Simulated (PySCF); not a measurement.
# Finite-field polarisability of Ar²⁺ (argon, charge +2)

[Ne] 3s2 3p4, high-spin 3P determinant. Calculation: PySCF 2.14, in dyall-av3z; the non-relativistic Hamiltonian (point nucleus). Frozen: [Ne]. Energy changes in a uniform field (μhartree):

```csv
axis,F (au),HF,MP2,CCSD,CCSD(T)
x,0.0064,-98.671,-97.295,-96.826,-96.793
x,0.0128,-394.704,-389.203,-387.330,-387.195
y,0.0066,-100.022,-100.102,-99.977,-100.050
y,0.0132,-400.138,-400.462,-399.959,-400.251
```

By symmetry the remaining axis equals x.

(1) Derive α along x at CCSD(T) from the two fields.

(2) And the mean polarisability at each level?

Answers

(1) With ΔE = −αF²/2 − γF⁴/24, α = −(16 ΔE(F) − ΔE(2F))/(6F²) = 4.726 bohr³.

(2) The components xx, yy, zz at CCSD(T) are 4.726, 4.593, 4.726, the third axis being equal by symmetry to one of the two computed. Means: HF 4.743, MP2 4.699, CCSD 4.682, CCSD(T) 4.682 bohr³.
